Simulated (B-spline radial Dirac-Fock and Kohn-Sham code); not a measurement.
The computed values come from a B-spline atomic structure program: Dirac-Fock energy differences between relaxed states, corrected for Breit and QED terms. Free atoms and ions in their tabulated ground configurations, energies from the vacuum level.

**Question.** Order these levels by binding energy, lowest first.
A. Bk⁴⁺ 3d5/2
B. Sg⁴⁺ 3d5/2
C. Re⁵⁺ 3p1/2
D. Cd⁶⁺ 2p3/2
E. Rn⁴⁺ 3s
F. Ra⁺ 3s

**Answer.** C (2760.2 eV), D (3651.7 eV), A (4184.6 eV), E (4536.1 eV), F (4843.4 eV), B (5343.6 eV).
